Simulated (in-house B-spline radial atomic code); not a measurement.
Inner-shell binding energies (edges) and X-ray emission energies of free atoms and ions, as differences of relaxed hole-state energies with first-order Breit, QED and recoil terms, without correlation or multiplet splittings, in NIST's listed ground configurations. For neutral atoms such line energies lie within some 1 to 5 eV of tabulated X-ray lines (up to 20 eV for the heaviest). K = 1s, L2 = 2p1/2, L3 = 2p3/2, M3 = 3p3/2, M4 = 3d3/2, M5 = 3d5/2. A dash marks a subshell that is part filled or wasn't run, or a line left out. Computed with an all-electron radial atomic-structure program (B-spline basis): Dirac-Hartree-Fock, average of the configuration, finite nuclei.

```
ion     configuration  K edge (eV)  L3 edge (eV)  M5 edge (eV)  K-M3 (eV)  L2-M4 (eV)
 Cm  [Rn] 5f7 6d1 7s2       128238       18978.4             -     123383           -
 Bk      [Rn] 5f9 7s2            ?             ?             ?          ?           ?
 Cf     [Rn] 5f10 7s2       134939       19909.9       4253.48     129809     20621.8
 Es     [Rn] 5f11 7s2            ?             ?             ?          ?           ?
 Fm     [Rn] 5f12 7s2       141923       20870.4       4498.15     136504     21886.6
 Md     [Rn] 5f13 7s2       145526       21359.4       4622.72     139959     22546.5
 No     [Rn] 5f14 7s2       149204       21854.3       4748.78     143488     23225.7
```

(1) Fill in the row of Bk.

(2) Fill in the row of Es.

## Answers

(1) K edge (eV): 131553; L3 edge (eV): 19438.4; M5 edge (eV): 4133.37; K-M3 (eV): 126564; L2-M4 (eV): 20015.5.

(2) K edge (eV): 138397; L3 edge (eV): 20387.2; M5 edge (eV): 4375.07; K-M3 (eV): 133123; L2-M4 (eV): 21245.4.

Time and hardware: 47 timed runs behind this needed 1.9 to 3.4 s of wall time each (median 2.2 s), on one thread (processor not recorded).
